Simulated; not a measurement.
Relaxation of C2H12Si3 (intended: SMILES C[SiH2]C([SiH3])[SiH3]; bond C3-Si4 stretched by 0.5 A). Method: PBE0/def2-TZVP, restricted.

Input:
```yaml
crystal:
  periodic: [false, false, false]
  atoms:
    - { symbol: C, position_ang: [2.3044, -1.2027, -0.289] }
    - { symbol: Si, position_ang: [1.2828, 0.2943, 0.1623] }
    - { symbol: C, position_ang: [-0.465, 0.1066, -0.4761] }
    - { symbol: Si, position_ang: [-1.6543, 2.1209, -0.111] }
    - { symbol: Si, position_ang: [-1.329, -1.2918, 0.4137] }
    - { symbol: H, position_ang: [2.2722, -1.3538, -1.3875] }
    - { symbol: H, position_ang: [3.3539, -1.0419, 0.0319] }
    - { symbol: H, position_ang: [1.898, -2.0998, 0.2207] }
    - { symbol: H, position_ang: [1.8936, 1.483, -0.4509] }
    - { symbol: H, position_ang: [1.2652, 0.4598, 1.6234] }
    - { symbol: H, position_ang: [-0.4384, -0.1092, -1.5638] }
    - { symbol: H, position_ang: [-0.9836, 3.2212, -0.8192] }
    - { symbol: H, position_ang: [-3.0263, 1.9793, -0.6206] }
    - { symbol: H, position_ang: [-1.6942, 2.4172, 1.329] }
    - { symbol: H, position_ang: [-2.717, -1.3901, -0.0615] }
    - { symbol: H, position_ang: [-0.6376, -2.5592, 0.1369] }
    - { symbol: H, position_ang: [-1.3247, -1.0338, 1.8616] }
basis:
  gaussian: { orbitals: def2-TZVP }
hamiltonian:
  xc: pbe0
magnetization:
  spin_polarized: false
relax:
  f_tol: 0.004
  max_steps: 150
  escape_saddle: false
```

Output:

```
[...]
integrals: 0.23 GiB planned
1692 factors; their error is unknown
mean field: 1.82 GiB planned
mean field evaluation 96: about -25891.6402 eV, gradient 1.9e-1 eV
mean field -25891.73304154 eV, -951.5036392295 hartree, gradient 2.5e-5 eV, S^2 0.000000; 0 other end points of the search recorded, 0 dependent functions left out
the calculation of the forces begins
reference -25891.73308413 eV, -951.5036407946 hartree; 33, 33 occupied and 212, 212 virtual orbitals, 1692 factors
relax step  13: F+E_penalty+E_count = -25891.73304154 eV  Δ(F+E_penalty+E_count) = -3.246e-3 eV  max|allowed force component| = 1.344e-1 eV/Å  Δτ_max = 0.1973 Å  (27 SCF iters, accepted)
these checks for a lower state are left out or cut short: starts, cluster_reference, orbital_swaps, neighbouring_geometries, increment
integrals: 0.23 GiB planned
1692 factors; their error is unknown
mean field: 1.82 GiB planned
mean field -25891.73520416 eV, -951.5037187046 hartree, gradient 9.5e-6 eV, S^2 0.000000; 0 other end points of the search recorded, 0 dependent functions left out
the calculation of the forces begins
reference -25891.73524678 eV, -951.5037202706 hartree; 33, 33 occupied and 212, 212 virtual orbitals, 1692 factors
relax step  14: F+E_penalty+E_count = -25891.73520416 eV  Δ(F+E_penalty+E_count) = -2.163e-3 eV  max|allowed force component| = 6.187e-2 eV/Å  Δτ_max = 0.0263 Å  (31 SCF iters, accepted)
these checks for a lower state are left out or cut short: starts, cluster_reference, orbital_swaps, neighbouring_geometries, increment
integrals: 0.23 GiB planned
1692 factors; their error is unknown
mean field: 1.82 GiB planned
mean field -25891.73676801 eV, -951.5037761750 hartree, gradient 9.7e-6 eV, S^2 0.000000; 0 other end points of the search recorded, 0 dependent functions left out
the calculation of the forces begins
reference -25891.73681070 eV, -951.5037777436 hartree; 33, 33 occupied and 212, 212 virtual orbitals, 1692 factors
relax step  15: F+E_penalty+E_count = -25891.73676801 eV  Δ(F+E_penalty+E_count) = -1.564e-3 eV  max|allowed force component| = 3.393e-2 eV/Å  Δτ_max = 0.0483 Å  (30 SCF iters, accepted)
these checks for a lower state are left out or cut short: starts, cluster_reference, orbital_swaps, neighbouring_geometries, increment
integrals: 0.23 GiB planned
1692 factors; their error is unknown
mean field: 1.82 GiB planned
mean field -25891.73732540 eV, -951.5037966585 hartree, gradient 8.4e-6 eV, S^2 0.000000; 0 other end points of the search recorded, 0 dependent functions left out
the calculation of the forces begins
reference -25891.73736820 eV, -951.5037982316 hartree; 33, 33 occupied and 212, 212 virtual orbitals, 1692 factors
relax step  16: F+E_penalty+E_count = -25891.73732540 eV  Δ(F+E_penalty+E_count) = -5.574e-4 eV  max|allowed force component| = 5.931e-2 eV/Å  Δτ_max = 0.0925 Å  (29 SCF iters, accepted)
these checks for a lower state are left out or cut short: starts, cluster_reference, orbital_swaps, neighbouring_geometries, increment
integrals: 0.23 GiB planned
1692 factors; their error is unknown
mean field: 1.82 GiB planned
mean field evaluation 128: about -25891.7377 eV, gradient 9.5e-6 eV
mean field -25891.73765086 eV, -951.5038086191 hartree, gradient 9.4e-6 eV, S^2 0.000000; 0 other end points of the search recorded, 0 dependent functions left out
the calculation of the forces begins
reference -25891.73769363 eV, -951.5038101908 hartree; 33, 33 occupied and 212, 212 virtual orbitals, 1692 factors
relax step  17: F+E_penalty+E_count = -25891.73765086 eV  Δ(F+E_penalty+E_count) = -3.255e-4 eV  max|allowed force component| = 1.737e-2 eV/Å  Δτ_max = 0.0156 Å  (31 SCF iters, accepted)
these checks for a lower state are left out or cut short: starts, cluster_reference, orbital_swaps, neighbouring_geometries, increment
integrals: 0.23 GiB planned
1692 factors; their error is unknown
mean field: 1.82 GiB planned
mean field -25891.73772062 eV, -951.5038111826 hartree, gradient 9.5e-6 eV, S^2 0.000000; 0 other end points of the search recorded, 0 dependent functions left out
the calculation of the forces begins
reference -25891.73776337 eV, -951.5038127537 hartree; 33, 33 occupied and 212, 212 virtual orbitals, 1692 factors
relax step  18: F+E_penalty+E_count = -25891.73772062 eV  Δ(F+E_penalty+E_count) = -6.976e-5 eV  max|allowed force component| = 6.959e-3 eV/Å  Δτ_max = 0.0106 Å  (31 SCF iters, accepted)
these checks for a lower state are left out or cut short: starts, cluster_reference, orbital_swaps, neighbouring_geometries, increment
integrals: 0.23 GiB planned
1692 factors; their error is unknown
mean field: 1.82 GiB planned
mean field -25891.73776536 eV, -951.5038128269 hartree, gradient 9.5e-6 eV, S^2 0.000000; 0 other end points of the search recorded, 0 dependent functions left out
the calculation of the forces begins
reference -25891.73780810 eV, -951.5038143976 hartree; 33, 33 occupied and 212, 212 virtual orbitals, 1692 factors
relax step  19: F+E_penalty+E_count = -25891.73776536 eV  Δ(F+E_penalty+E_count) = -4.474e-5 eV  max|allowed force component| = 7.116e-3 eV/Å  Δτ_max = 0.0149 Å  (31 SCF iters, accepted)
these checks for a lower state are left out or cut short: starts, cluster_reference, orbital_swaps, neighbouring_geometries, increment
integrals: 0.23 GiB planned
1692 factors; their error is unknown
mean field: 1.82 GiB planned
mean field -25891.73777562 eV, -951.5038132038 hartree, gradient 1.8e-5 eV, S^2 0.000000; 0 other end points of the search recorded, 0 dependent functions left out
the calculation of the forces begins
reference -25891.73781835 eV, -951.5038147743 hartree; 33, 33 occupied and 212, 212 virtual orbitals, 1692 factors
relax step  20: F+E_penalty+E_count = -25891.73777562 eV  Δ(F+E_penalty+E_count) = -1.026e-5 eV  max|allowed force component| = 5.134e-3 eV/Å  Δτ_max = 0.0053 Å  (23 SCF iters, accepted)
these checks for a lower state are left out or cut short: starts, cluster_reference, orbital_swaps, neighbouring_geometries, increment
integrals: 0.23 GiB planned
1692 factors; their error is unknown
mean field: 1.82 GiB planned
mean field -25891.73778096 eV, -951.5038134002 hartree, gradient 2.1e-5 eV, S^2 0.000000; 0 other end points of the search recorded, 0 dependent functions left out
the calculation of the forces begins
reference -25891.73782370 eV, -951.5038149706 hartree; 33, 33 occupied and 212, 212 virtual orbitals, 1692 factors
relax step  21: F+E_penalty+E_count = -25891.73778096 eV  Δ(F+E_penalty+E_count) = -5.346e-6 eV  max|allowed force component| = 1.437e-3 eV/Å  Δτ_max = 0.0044 Å  (22 SCF iters, accepted)
integrals: 0.23 GiB planned
1692 factors; their error is unknown
mean field: 1.82 GiB planned
mean field evaluation 160: about -25891.3724 eV, gradient 9.8e0 eV
mean field -25891.73778096 eV, -951.5038134002 hartree, gradient 2.0e-5 eV, S^2 0.000000; 1 other end points of the search recorded, 0 dependent functions left out
the calculation of the forces begins
reference -25891.73782370 eV, -951.5038149706 hartree; 33, 33 occupied and 212, 212 virtual orbitals, 1692 factors
Total energy: -25891.73782370 eV, -951.5038149706 hartree
Atom 0 at     2.321211    -1.044960    -0.469451 Å, force     0.000153     0.000712     0.000483 eV/Å
Atom 1 at     1.229088     0.274986     0.279727 Å, force    -0.000139    -0.000945     0.001266 eV/Å
Atom 2 at    -0.536576     0.173435    -0.358968 Å, force    -0.000100     0.000523    -0.000360 eV/Å
Atom 3 at    -1.399778     1.828798    -0.195071 Å, force    -0.000679    -0.000031    -0.000606 eV/Å
Atom 4 at    -1.508419    -1.177786     0.499435 Å, force     0.001437    -0.000053     0.000864 eV/Å
Atom 5 at     2.386541    -0.927610    -1.553942 Å, force    -0.000434    -0.000251    -0.000770 eV/Å
Atom 6 at     3.333259    -0.980060    -0.062760 Å, force     0.000633     0.000675     0.000174 eV/Å
Atom 7 at     1.933989    -2.043916    -0.256399 Å, force    -0.000483    -0.000175    -0.000051 eV/Å
Atom 8 at     1.794555     1.621900    -0.025204 Å, force    -0.000214    -0.000849     0.000267 eV/Å
Atom 9 at     1.195518     0.133486     1.763448 Å, force     0.000326     0.000271    -0.000765 eV/Å
Atom 10 at    -0.493805    -0.071448    -1.428167 Å, force    -0.000161     0.000429    -0.000058 eV/Å
Atom 11 at    -0.874921     2.792644    -1.198944 Å, force     0.000058    -0.000517     0.000682 eV/Å
Atom 12 at    -2.869824     1.693647    -0.395085 Å, force     0.000300     0.000215    -0.000129 eV/Å
Atom 13 at    -1.166572     2.382910     1.165636 Å, force     0.000168    -0.000186    -0.000574 eV/Å
Atom 14 at    -2.726256    -1.527615    -0.280059 Å, force     0.000435     0.000283     0.000837 eV/Å
Atom 15 at    -0.692482    -2.413376     0.665311 Å, force    -0.000994     0.000518    -0.000192 eV/Å
Atom 16 at    -1.925531    -0.715035     1.850393 Å, force    -0.000307    -0.000620    -0.001068 eV/Å
Dipole moment:     0.149987    -0.140652    -0.206637 e Å
```

Vibrations at the relaxed geometry, end of the output:

```
Atom 10 at    -0.493805    -0.071448    -1.428166 Å, force    -0.000177     0.000458    -0.000039 eV/Å
Atom 11 at    -0.874921     2.792644    -1.198944 Å, force     0.000046    -0.000507     0.000696 eV/Å
Atom 12 at    -2.869824     1.693647    -0.395085 Å, force     0.000322     0.000210    -0.000106 eV/Å
Atom 13 at    -1.166572     2.382910     1.165636 Å, force     0.000264    -0.000192    -0.000551 eV/Å
Atom 14 at    -2.726256    -1.527615    -0.280059 Å, force     0.000449     0.000249     0.000865 eV/Å
Atom 15 at    -0.692482    -2.413376     0.665311 Å, force    -0.000959     0.000496    -0.000182 eV/Å
Atom 16 at    -1.925531    -0.715035     1.850393 Å, force    -0.000358    -0.000677    -0.001029 eV/Å
Dipole moment:     0.149986    -0.140652    -0.206636 e Å
Vibrations: 52.01 104.22 113.46 132.29 144.98 153.01 183.85 232.67 476.07 496.94 573.58 611.20 612.74 641.31 683.63 722.63 799.34 835.89 841.04 882.26 896.77 917.14 936.77 944.49 946.74 949.07 954.84 969.40 1032.92 1038.49 1276.28 1449.68 1451.02 2190.51 2200.57 2206.67 2207.34 2219.54 2221.02 2221.99 2226.68 3051.54 3059.27 3135.71 3139.32 cm⁻¹, zero-point energy 3.294068 eV
```

Outcome: the intended bonds are there; minimum. Another start of this set ends 7.99 kJ/mol lower at this level (C[SiH2][Si@H](C)[SiH3]; C1). Bonds are judged by distance (1.2 times the sum of covalent radii, 1.32 for bridging hydrogen, 1.5 where pieces are held stiffly; atoms across a flat four-ring of two O, N, S or halogen bridges, and doubly bridged s-block atoms, are not joined).
